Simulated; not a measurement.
Reactions of CH$_{4}$AlNS, SMILES `[NH2][AlH][CH]=S`.

Computed with an electronic-structure code on PBE0-D4/def2-TZVP structures; ΔE is electronic, products minus reactants. CBS: MP2 limit from def2 TZ/QZ plus the TZ coupled-cluster correction, frozen cores. This one scheme is used for every species. DFT in def2-TZVPP. B3LYP here is the variant with VWN-RPA as its local correlation; programs differ in this. def2 core potentials past Kr. For Te outer-core shells are correlated without core-valence functions, which leaves a few kJ/mol of doubt a bond. One conformer a species, not always the lowest.

```csv
reaction,B3LYP-D4 (kcal/mol)
`[NH2][AlH][CH]=S` + `OCS` → `S=COCS` + `[NH2][AlH2]`,0.1
`[NH2][AlH][CH]=S` + `C=CC[SiH3]` → `[NH2][AlH][CH2][SiH3]` + `C=CC=S`,-12.9
`[NH2][AlH][CH]=S` + `O[SiH2][SiH3]` → `[NH2][AlH][O][SiH2][SiH3]` + `C=S`,-37.6
`[NH2][AlH][CH]=S` → `C=[N][AlH][SH]`,-21.2
`[NH2][AlH][CH]=S` + `BO` → `B[O][AlH][NH2]` + `C=S`,-30.8
`[NH2][AlH][CH]=S` → `C1[NH][AlH][S]1`,-21.9
`[NH2][AlH][CH]=S` + CH₃OH → `C[O][AlH][NH2]` + `C=S`,-29.8
`[NH2][AlH][CH]=S` + `C=C(O)[SiH3]` → `C=C([SiH3])OC=S` + `[NH2][AlH2]`,4.0
`[NH2][AlH][CH]=S` + `[SiH3][TeH]` → `[NH2][AlH][SiH2][TeH]` + `C=S`,-1.4
`[NH2][AlH][CH]=S` + `CC([SiH3])[SiH2]F` → `C[CH]([SiH3])[AlH][NH2]` + `F[SiH2]C=S`,3.2
```

**Question.** Give the CCSD(T)/CBS values in the same order. (Best estimate.)

**Answer.** Computed: 4.1, -11.5, -36.8, -18.6, -30.0, -23.1, -28.9, 7.3, -1.6, 3.5 kcal/mol.

Largest T1 diagnostic: 0.016, for `C=S`.

Wall-clock times of runs on species here (4 to 15 atoms): PBE0-D4/def2-TZVPP single point (23 runs), 0.6 to 5.5 s each; PBE0-D4/def2-TZVP vibrational analysis (16 runs), 12 s to 3.1 min each. They ran on 2 to 4 threads of various AMD EPYC, Arm Neoverse and Intel Xeon processors (where recorded). Some hosts were shared, so the times are rough. The program was a development build.
